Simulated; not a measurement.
Values are calculated unless marked as measured or tabulated.
Species: Mn. Configuration: [Ne] 3s2 3p4 3d7 4s2 (not the ground configuration). Code: a radial shooting solver on a logarithmic mesh with Libxc functionals. Model: scalar-relativistic Kohn-Sham, PBEsol, spin-polarised, spherical densities, finite nucleus; open shells are filled with parallel spins first; Fermi nuclear charge, rms radius 3.7057 fm.

Local quantities along the radius. ELF = 1/(1 + alpha^2) is the electron localisation function; alpha = (tau - tau_W)/tau_unif compares the Pauli kinetic energy density with that of the uniform gas (summed over spins). tau is taken from the large components.

```
   r/bohr * ELF (the largest magnitude, 1, reaches the edge; | marks zero)
 0.002673 |                                                      *
 0.003537 |                                                      *
 0.004718 |                                                      *
 0.006293 |                                                      *
 0.008326 |                                                      *
   0.0111 |                                                      *
  0.01481 |                                                      *
   0.0196 |                                                      *
  0.02614 |                                                      *
  0.03486 |                                                     *
   0.0465 |                                                  *
  0.06152 |                                     *
  0.08205 |                  *
   0.1094 |               *
   0.1448 |                              *
   0.1931 |                                           *
   0.2576 |                                           *
   0.3408 |                         *
   0.4546 |         *
   0.6063 |                           *
   0.8022 |                                        *
     1.07 |                                   *
    1.427 |                   *
    1.888 |          *
    2.518 |                *
    3.359 |                               *
    4.444 |                                       *
    5.928 |                                    *
    7.906 |                  *
    10.46 | *
```

On this mesh the ELF has minima near r = 0.095, 0.45, 1.9 bohr, which separate the shells, and maxima near 0.22 (0.83), 0.80 (0.74), 4.4 (0.73).

Self-consistent cycle (total energy in hartree, residual of the potential): 1: -1153.574285, 2e+00; 2: -1153.766367, 1e+00; 3: -1153.879267, 2e-01; 4: -1153.888312, 5e-02; 5: -1153.888779, 5e-03; 6: -1153.888797, 9e-04; 7: -1153.888793, 3e-04; 8: -1153.888793, 3e-05; 9: -1153.888793, 1e-05; 10: -1153.888793, 1e-06; 11: -1153.888793, 2e-07; 12: -1153.888793, 3e-08; 13: -1153.888793, 8e-09; 14: -1153.888793, 8e-10.

Timing: the calculation behind this took 0.17 s (wall time) on one thread (processor not recorded).
